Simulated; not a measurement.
Results of a calculation; reference values are marked as such.
Ga V, 27 electrons, occupied as [Ne] 3s2 3p5 3d10 (not the ground configuration).

Code: a radial shooting solver on a logarithmic mesh with Libxc functionals. Model: scalar-relativistic Kohn-Sham, PBE, spin-polarised, spherical densities, point nucleus; open shells are filled with parallel spins first.

Energy parts (hartree):
part                       energy
total                 -1936.49813
kinetic                1969.55665
electron-nucleus      -4608.87981
Hartree                 776.52264
exchange-correlation    -73.69760

Orbitals (lengths in bohr, moments of r in powers of bohr; r(max) is where P^2 peaks):
| orbital | occ. | eigenvalue (hartree) | r(max) | <r^2> | <r^4> |
|---|---|---|---|---|---|
| 1s up | 1 | -378.3604 | 0.03178 | 0.003178 | 0.00002598 |
| 1s down | 1 | -378.3366 | 0.03178 | 0.003178 | 0.00002598 |
| 2s up | 1 | -48.64219 | 0.1823 | 0.05593 | 0.005428 |
| 2s down | 1 | -48.62547 | 0.1824 | 0.05591 | 0.005422 |
| 2p up | 3 | -42.65561 | 0.1463 | 0.04452 | 0.003995 |
| 2p down | 3 | -42.62962 | 0.1464 | 0.04452 | 0.003993 |
| 3s up | 1 | -7.63722 | 0.5629 | 0.4808 | 0.3704 |
| 3s down | 1 | -7.57555 | 0.5632 | 0.4826 | 0.3739 |
| 3p up | 3 | -5.81648 | 0.5643 | 0.5249 | 0.4725 |
| 3p down | 2 | -5.75678 | 0.5647 | 0.5280 | 0.4792 |
| 3d up | 5 | -2.83365 | 0.5252 | 0.6848 | 1.043 |
| 3d down | 5 | -2.78474 | 0.5257 | 0.6960 | 1.084 |
| 4s up | 0 | -1.88284 | 1.613 | 3.644 | 19.64 |
| 4s down | 0 | -1.87560 | 1.619 | 3.671 | 19.93 |
| 4p up | 0 | -1.48234 | 1.814 | 4.659 | 32.54 |
| 4p down | 0 | -1.47725 | 1.822 | 4.697 | 33.05 |

The highest occupied level is 3d down at -75.777 eV. Summed over all electrons, <r^2> = 10.88 bohr^2, which gives a Langevin (diamagnetic) susceptibility term of -8.62 x 10^-6 cm^3/mol. Spin moment in Bohr magnetons: 1.

Cost: the run behind this took 0.09 s of wall time on one thread (processor not recorded).
